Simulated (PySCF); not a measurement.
Several orderings of computed values.

All species are isolated and taken at one optimised geometry, non-relativistic unless stated. Electronic properties by PySCF.

The conformers computed, where there is a choice (atom-mapped SMILES and torsion angles):
- `[CH2:1]=[C:2]([CH:3][CH2+:4])[c:5]1[cH:6][cH:7][cH:8][cH:9][cH:10]1`: C1–C2–C3–C4 153°, C1–C2–C5–C6 146°
- `[O:1]=[CH:2][O:3][C:4]1=[CH:5][CH2:6]1`: O1–C2–O3–C4 0°, C2–O3–C4–C5 0°
- `[CH3:1][CH2:2][CH2:3][CH2:4][CH2:5][CH2:6][CH3:7]`: C1–C2–C3–C4 180°, C2–C3–C4–C5 180°, C3–C4–C5–C6 180°, C4–C5–C6–C7 180°
- `[H]/[C:1]=[CH:2]\[CH2:3][C:4](=[CH2:5])[CH:6]=[CH2:7]`: C1–C2–C3–C4 -124°, C2–C3–C4–C5 103°, C3–C4–C6–C7 -5°
- `[CH3:1][C:2]#[C:3][C:4](=[O:5])[OH:6]`: H–O6–C4–C3 180°
- `[O:1]=[C:2]([OH:3])[C:4]1=[CH:5][CH2:6]1`: O1–C2–C4–C5 176°, H–O3–C2–O1 0°

(1) Rank by smallest rotational constant, highest first (PBE0-D3(BJ)/def2-SVP).
A. `[CH3][Ni][CH3]` [triplet]
B. `[H]/[C]=C\CC(=C)C=C` [radical]
C. `C(CCC)CCC`
D. `C=C([CH][CH2+])c1ccccc1` [radical]
E. `CC#CC(=O)O`
F. `O=COC1=CC1`

(2) By how much do the two ends of that ranking differ?

(3) Rank by dipole moment, highest first (PBE0-D3(BJ)/def2-SVP).
A. `O=COC1=CC1`
B. `C1(CC=1)C(=O)O`
C. `CC#CC(=O)O`
D. `F[CH]Cl` [radical]
E. `[CH3][Ni][CH3]` [triplet]

Answers

(1) A (4.109 GHz), F (2.161 GHz), E (1.529 GHz), B (1.425 GHz), D (0.791 GHz), C (0.708 GHz).

(2) By 3.401 GHz, between `[CH3][Ni][CH3]` [triplet state] and `CCCCCCC`.

(3) C (2.39 D), B (2.08 D), E (1.48 D), D (1.16 D), A (1.00 D).

Cost: 8 timed runs behind this (PBE0-D3(BJ)/def2-SVP geometry optimisation; inputs of 4 to 23 atoms) took 13 s to 4.7 min of wall time each (median 45 s), on one thread of Arm Neoverse N1 or Arm Neoverse V1 (where recorded). Some hosts were shared with other jobs, which can slow a run.
